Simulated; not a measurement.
The protactinium ion Pa12+ is in [Xe] 4f14 5d10 6s1. Method: scalar-relativistic Kohn-Sham, BLYP, spin-polarised, spherical densities, finite nucleus; Fermi nuclear charge, rms radius of each element as measured or else 0.836 A^(1/3) + 0.57 fm; computed with a radial shooting solver on a logarithmic mesh with Libxc functionals. Open shells are filled with parallel spins first. One electron is removed from 5s, 5p, 5d, 6s in turn, with full relaxation. Which removal costs least, and what does each cost?

Answer. 6s 208.49 eV; 5d 275.32 eV; 5p 383.23 eV; 5s 483.11 eV. The 6s electron leaves first.

Time and hardware: 5 timed runs behind this needed 0.26 to 0.29 s of wall time each (median 0.28 s), on one thread (processor not recorded).
